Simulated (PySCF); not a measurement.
The second ionisation energy along group 16

Calculated with PySCF 2.14 from differences of total energies of unrestricted determinants, without spin-orbit coupling. Values in eV. The last column holds reference values (NIST; (s) semi-empirical, (t) theoretical, else measured). Unmarked ones compare directly (S terms, centres of terms, or small fine structure); those marked * lie between the lowest fine-structure levels and include a spin-orbit shift.

```csv
element,configurations,UHF,MP2 (valence),SCS-MP2 (valence),LDA,PBE0,CCSD (valence and next inner shell),reference
"O (x2c-TZVPPall with one added diffuse shell each of s, p, d type, spin-free X2C)",[He] 2s2 2p3 → [He] 2s2 2p2,34.574,35.193,34.941,35.575,35.307,35.035,35.121 *
"S (x2c-TZVPPall with one added diffuse shell each of s, p, d type, spin-free X2C)",[Ne] 3s2 3p3 → [Ne] 3s2 3p2,22.702,23.319,23.131,23.387,23.372,23.256,23.338 *
"Se (x2c-TZVPPall with one added diffuse shell each of s, p, d type, spin-free X2C)",[Ar] 3d10 4s2 4p3 → [Ar] 3d10 4s2 4p2,20.840,21.342,21.192,21.470,21.401,21.348,21.196 ± 0.01 *
"Po (x2c-TZVPPall with one added diffuse shell each of s, p, d, f type, spin-free X2C)",[Xe] 4f14 5d10 6s2 6p3 → [Xe] 4f14 5d10 6s2 6p2,17.513,17.859,17.751,18.089,17.984,17.946,19.3 ± 1.7 (s) *
```

Task: Fill in the row of Te (x2c-TZVPPall with one added diffuse shell each of s, p, d, f type, spin-free X2C) ([Kr] 4d10 5s2 5p3 → [Kr] 4d10 5s2 5p2).

Result: UHF 18.350; MP2 (valence) 18.748; SCS-MP2 (valence) 18.628; LDA 18.938; PBE0 18.850; CCSD (valence and next inner shell) 18.825; reference 18.6 ± 0.4 * (eV).

For Po a determinant mixes LS terms or the coupling is close to jj, so these rows are model values.

"Valence" correlates the outer s and p shells and, in groups 3 to 12 and the f block, the outer d or f shell, open or full, or the next shell where the ion has no valence electron left; the wider scheme adds the next inner shell.
